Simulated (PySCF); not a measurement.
PySCF was given this input:
```python
from pyscf import gto, scf, cc

mol = gto.Mole()
mol.atom = '''
    P     0.000000    0.000000    0.000000
'''
mol.basis = 'def2-tzvp'
mol.charge = 0
mol.spin = 3
mol.verbose = 4
mol.build()

mf = scf.UHF(mol)
mf.kernel()

mycc = cc.CCSD(mf)
mycc.diis_space = 10
mycc.kernel()
et = mycc.ccsd_t()
print('E(CCSD(T)) = %.10f' % (mycc.e_tot + et))
mf.analyze()
```

Question: Give the SCF-reference HOMO energy at the level CCSD(T)/def2-TZVP in PySCF.

Answer: -10.65 eV

Question: Predict the coupled-cluster correlation energy (without the perturbative part) from CCSD(T)/def2-TZVP.

Answer: -0.2000 Eh

Question: Give the total energy at the level CCSD(T)/def2-TZVP.

Answer: -340.914625 Ha

Question: Estimate the SCF-reference <S^2> that CCSD(T)/def2-TZVP returns for this input.

Answer: 3.750

These values belong to the state on which the SCF converged, which isn't shown to be the lowest.
